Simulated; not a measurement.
Input (PBE/def2-TZVP):

Input:
```yaml
crystal:
  periodic: [false, false, false]
  atoms:
    - {symbol: C, position_ang: [-0.00000000, -0.00000000, -0.62581265]}
    - {symbol: N, position_ang: [0.00000000, 0.00000000, 0.53641084]}
basis:
  gaussian:
    orbitals: def2-TZVP
hamiltonian:
  xc: {name: PBE}
magnetization: {spin_polarized: true, initial_magnetization: 1}
relax: {f_tol: 0.003, max_steps: 100}
```

Output:

```
Functional definition: PBE
integrals: 0.01 GiB planned
335 factors; their error is unknown
mean field: 0.11 GiB planned
mean field evaluation 1: about -2515.5630 eV, gradient 3.7e1 eV
mean field evaluation 2: about -2469.9721 eV, gradient 9.5e1 eV
mean field evaluation 4: about -2520.8430 eV, gradient 4.2e0 eV
mean field evaluation 8: about -2520.9249 eV, gradient 5.4e-2 eV
mean field evaluation 16: about -2520.9232 eV, gradient 5.0e-5 eV
mean field evaluation 32: about -2520.9232 eV, gradient 5.0e-5 eV
mean field -2520.92319352 eV, -92.6422186187 hartree, gradient 5.0e-5 eV, S^2 0.755703; 3 other end points of the search recorded, 0 dependent functions left out
the calculation of the forces begins
reference -2520.92321706 eV, -92.6422194839 hartree; 7, 6 occupied and 55, 56 virtual orbitals, 335 factors
relax step   1: F+E_penalty+E_count = -2520.92319352 eV  Δ(F+E_penalty+E_count) = +0.000e0 eV  max|allowed force component| = 1.329e0 eV/Å  Δτ_max = 0.0000 Å  (77 SCF iters, accepted)
these checks for a lower state are left out or cut short: starts, cluster_reference, orbital_swaps, neighbouring_geometries, increment
integrals: 0.01 GiB planned
335 factors; their error is unknown
mean field: 0.11 GiB planned
mean field -2520.93120444 eV, -92.6425130145 hartree, gradient 6.3e-6 eV, S^2 0.755760; 0 other end points of the search recorded, 0 dependent functions left out
the calculation of the forces begins
reference -2520.93122796 eV, -92.6425138788 hartree; 7, 6 occupied and 55, 56 virtual orbitals, 335 factors
relax step   2: F+E_penalty+E_count = -2520.93120444 eV  Δ(F+E_penalty+E_count) = -8.011e-3 eV  max|allowed force component| = 5.884e-2 eV/Å  Δτ_max = 0.0058 Å  (33 SCF iters, accepted)
these checks for a lower state are left out or cut short: starts, cluster_reference, orbital_swaps, neighbouring_geometries, increment
integrals: 0.01 GiB planned
335 factors; their error is unknown
mean field: 0.11 GiB planned
mean field -2520.93122100 eV, -92.6425136232 hartree, gradient 6.3e-5 eV, S^2 0.755763; 0 other end points of the search recorded, 0 dependent functions left out
the calculation of the forces begins
reference -2520.93124452 eV, -92.6425144875 hartree; 7, 6 occupied and 55, 56 virtual orbitals, 335 factors
relax step   3: F+E_penalty+E_count = -2520.93122100 eV  Δ(F+E_penalty+E_count) = -1.656e-5 eV  max|allowed force component| = 1.572e-3 eV/Å  Δτ_max = 0.0003 Å  (23 SCF iters, accepted)
integrals: 0.01 GiB planned
335 factors; their error is unknown
mean field: 0.11 GiB planned
mean field evaluation 64: about -2520.9312 eV, gradient 5.2e-5 eV
mean field -2520.93122100 eV, -92.6425136232 hartree, gradient 6.3e-5 eV, S^2 0.755763; 4 other end points of the search recorded, 0 dependent functions left out
the calculation of the forces begins
reference -2520.93124452 eV, -92.6425144875 hartree; 7, 6 occupied and 55, 56 virtual orbitals, 335 factors
Total energy: -2520.93124452 eV, -92.6425144875 hartree
Atom 0 at     0.000000     0.000000    -0.631928 Å, force     0.000000     0.000000    -0.001572 eV/Å
Atom 1 at    -0.000000    -0.000000     0.542526 Å, force    -0.000000    -0.000000     0.001572 eV/Å
Dipole moment:     0.000000    -0.000000    -0.235151 e Å
```
